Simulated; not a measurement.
Cu, configuration [Ar] 3d10 4s1. Method: scalar-relativistic Kohn-Sham, RPBE, spin-polarised, spherical densities, point nucleus; open shells are filled with parallel spins first; computed with a radial shooting solver on a logarithmic mesh with Libxc functionals.

Normalised radial functions P(r) = r R(r), r in bohr:

```
   r/bohr * 3d up (the largest magnitude, 0.966, reaches the edge; | marks zero)
 0.007503 *
  0.01009 *
  0.01356 *
  0.01824 *
  0.02432 *
   0.0327 *
  0.04396 |*
  0.05864 | *
  0.07884 |  *
    0.106 |      *
   0.1414 |           *
   0.1901 |                   *
   0.2555 |                              *
   0.3436 |                                          *
   0.4582 |                                                   *
   0.6161 |                                                      *
   0.8283 |                                                  *
    1.105 |                                         *
    1.485 |                              *
    1.997 |                    *
    2.663 |            *
    3.581 |      *
    4.814 |  *
    6.473 |*
    8.633 *
    11.61 *
    15.61 *
```

3d up: eigenvalue -4.977 eV, 0 radial nodes, <r> = 1.06 bohr, 90 % of the charge inside 1.95 bohr.

Time and hardware: the calculation behind this took 0.33 s of wall time on one thread (processor not recorded).
